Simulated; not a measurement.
Consider the ligand exchange at a Ge–C bond: `[GeH3][CH]1C=N1` + `OCS` → `OC[S][GeH3]` + `C1=NC1`.

Computed with an electronic-structure code on PBE0-D4/def2-TZVP structures; ΔE is electronic, products minus reactants. CCSD(T)/CBS adds triple-zeta CCSD(T) − MP2 to the extrapolated MP2 energy (def2 sets, frozen cores). For Ge outer-core shells are correlated without core-valence functions, which leaves a few kJ/mol of doubt a bond. Scalar relativity is left out up to krypton. One conformer a species, not always the lowest.

```tsv
species	CCSD(T)/CBS(def2) energy (Eh)
`[GeH3][CH]1C=N1`	-2209.82376
`OCS`	-513.38917
`OC[S][GeH3]`	-2590.72033
`C1=NC1`	-132.51911
```

(1) Work out ΔE.

Largest T1 diagnostic among the species: 0.012.

Results:

(1) ΔE = (-2590.72033) + (-132.51911) − (-2209.82376) − (-513.38917) = -0.02651 Eh = -0.72 eV.

In def2-TZVPP, CCSD(T) changes the Hartree–Fock value by +0.07 eV (the triples alone add −0.01 eV) and MP2 changes it by +0.05 eV.

Wall-clock times of runs on species here (6 to 10 atoms): PBE0-D4/def2-TZVPP single point (4 runs), 1.1 to 3.9 s each; CCSD(T)/def2-TZVPP single point (4 runs), 8.5 s to 2.7 min each. They ran on 2 to 4 threads of Arm Neoverse V1 or Intel Xeon Platinum 8488C. The hosts were shared, and the program was a development build.
